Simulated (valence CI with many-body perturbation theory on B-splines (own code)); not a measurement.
Results of a calculation; reference values are marked as such.
Ra55+: input, log and results

The program does CI of the valence electrons with many-body perturbation theory for a frozen closed Dirac-Fock core.

Command, and the settings that its task file holds:

```sh
python run_cv.py task.json out
```

```
atom Ra  Z=88  mass_number=226  rms_radius_fm=5.7211
core [Ar] 3d10 4s1
valence 4s2 4p3
avg = 1
basis = S
breit = 1
cap = 10000
capref = 1200
cscale = 1
de = 0.0
dress = 0
eps = 2e-08
extrap = 1
h = 0.27
hh = 1
l2 = 3
lcore = 6
maxit = 60
n2 = 5
natural = 1
nlev = 20
nno = [3, 3, 3, 2, 1]
nroot = 26
nsp = [3, 3, 2, 1, 0]
pt2 = 1
qed = 1
rpa = 1
s1 = 1
s2 = 1
s3 = 1
screen = 1
tol = 2e-05
whole = 1
```

What became of the run, and why?

It gave no result: the perturbation theory needs a core of closed shells. The program said: "the core must hold closed shells only".
